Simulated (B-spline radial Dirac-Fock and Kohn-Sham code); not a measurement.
# Radiative decay of the 3d3/2 hole in Bh³⁺

System: Bh³⁺, 1s2 2s2 2p6 3s2 3p6 3d10 4s2 4p6 4d10 4f14 5s2 5p6 5d10 5f14 6s2 6p6 6d4 (predicted ground configuration).

Level of theory: independent-particle radiative and Coulomb Auger rates from relativistic LDA hole-state orbitals, with Dirac-Fock energies; a radial finite-basis atomic code.

| line | multipole | energy (eV) | rate (s⁻¹) | share (%) |
| --- | --- | --- | --- | --- |
| M4-N2 | E1 | 3485.9 | 3.02e+13 | 4.00 |
| M4-N3 | E1 | 4047.9 | 2.07e+12 | 0.275 |
| M4-N6 | E1 | 4967.9 | 6.20e+14 | 82.3 |
| M4-O2 | E1 | 5262.2 | 7.70e+12 | 1.02 |
| M4-O3 | E1 | 5414.0 | 5.39e+11 | 0.0715 |
| M4-P2 | E1 | 5727.2 | 1.51e+12 | 0.200 |
| M4-O6 | E1 | 5755.9 | 9.13e+13 | 12.1 |

The listed lines hold 99.9 % of the radiative rate. The radiative width is 0.496 eV in the length form and 0.500 eV in the velocity form; the two differ because the transition energies are not eigenvalue differences of the potential that gave the orbitals.

Values without a named source are computed, but for edge energies of neutral atoms, which are taken from tables.
